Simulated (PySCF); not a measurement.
This PySCF input asks for the NMR shieldings of SMILES Oc1cccnc1, C₅H₅NO; the geometry comes from GFN2-xTB.

```python
import basis_set_exchange as bse
import numpy as np
from pyscf import gto, dft
from pyscf.prop import nmr

atoms = """
O     2.222386    0.713491   -0.370926
C     0.966481    0.254853   -0.140480
C    -0.120933    1.074283   -0.435836
C    -1.394806    0.595168   -0.195172
C    -1.538010   -0.682096    0.329383
N    -0.510742   -1.463191    0.610810
C     0.707006   -1.009823    0.383160
H     2.870108    0.044262   -0.117868
H     0.054420    2.057784   -0.842717
H    -2.259917    1.202717   -0.411467
H    -2.513005   -1.101711    0.534717
H     1.518211   -1.686424    0.630369
"""
names = dict.fromkeys(["O", "C", "N", "H"], "pcSseg-1")
basis = {el: gto.basis.parse(bse.get_basis(n, elements=[el], fmt="nwchem")) for el, n in names.items()}
mol = gto.M(atom=atoms, basis=basis, charge=0, verbose=0)
mf = dft.RKS(mol, xc="PBE0")
mf.grids.level = 2
mf.grids.alignment = dft.numint.BLKSIZE   # the property module wants whole blocks of grid points
mf.conv_tol = 1e-9
mf.kernel()

calc = nmr.RKS(mf)   # GIAO
C = mf.mo_coeff
Co = C[:, mf.mo_occ > 0]
resp = mf.gen_response(singlet=True, hermi=2)
def vind(x):   # induced exchange potential for any number of trial vectors
    d = np.einsum("pi,xij,qj->xpq", C, 2 * x.reshape(-1, C.shape[1], Co.shape[1]), Co, optimize=True)
    return np.einsum("xpq,pi,qj->xij", resp(d - d.transpose(0, 2, 1)), C, Co, optimize=True).ravel()
mo1, _ = nmr.rhf.solve_mo1(calc, with_cphf=vind)
sigma = calc.kernel(mo1)
for i, s in enumerate(sigma):   # ppm
    print("%2d %-2s %9.2f" % (i, mol.atom_pure_symbol(i), np.trace(s) / 3))
```

Q: What does it print?

A: 
```
 0 O     226.77
 1 C      27.65
 2 C      60.20
 3 C      57.83
 4 C      39.42
 5 N     -96.98
 6 C      46.41
 7 H      27.43
 8 H      24.27
 9 H      24.33
10 H      23.20
11 H      23.35
```

These numbers come from an equivalent density-fitted implementation of the same equations, which agrees with the script to about 0.01 ppm for H and up to a few tenths of a ppm for heavy atoms, so last digits may differ.

Q: Turn these shieldings into chemical shifts. Chemical shifts δ = σref − σ; ¹⁷O (σref 336.08) against H2O; TMS for ¹³C (σref 186.93) and ¹H (σref 31.72); NH3 for ¹⁵N (σref 267.73), all at this level.

A: Averaging equivalent atoms: O 0: 109.3; C 1: 159.3; C 4: 147.5; C 6: 140.5; C 3: 129.1; C 2: 126.7; N 5: 364.7; H 10: 8.51; H 11: 8.36; H 8: 7.45; H 9: 7.39; H 7: 4.29 ppm. Experimental scales use liquid or dissolved standards, which lie at an offset from isolated NH3 (liquid NH3: subtract about 20 ppm) and H2O (liquid H2O: subtract about 36 ppm). Unscaled 15N shifts of sp2 nitrogen come out 20 to 40 ppm too high even then.

Size and cost of the density-fitted run: 144 basis functions, 16 s wall time on 1 thread of an x86-64 server CPU, shared host.
